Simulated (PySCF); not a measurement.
Input for PySCF:
```python
from pyscf import gto, scf, dft

mol = gto.M(
    atom='''
O    -1.36207203    0.10650514   -1.23012627
S    -0.70417741    0.04872970    0.02855081
O    -1.32389267   -0.53140068    1.15879966
O    -0.19539627    1.51799350    0.39641003
C     0.93069508   -0.74821453   -0.20178701
F     1.60326272   -0.74825123    0.93705824
F     1.61519236   -0.04420243   -1.10125452
H    -0.23254009    2.09691103   -0.36899152
''',
    basis='6-31g**',
    spin=1,
    verbose=4,
)

mf = dft.UKS(mol)
mf.xc = 'b3lyp'
mf = mf.density_fit(auxbasis='def2-universal-jkfit')
mf.kernel()
```

Task: What does this run give for the total energy, HOMO energy?

Result: 
```json
{
  "total_energy": "-862.075304 Ha",
  "HOMO energy": "-7.76 eV"
}
```

These values belong to the state on which the SCF converged, which isn't shown to be the lowest.

Task: Roughly what does it cost on one core?

Result: about 15 core-seconds (a rough figure).
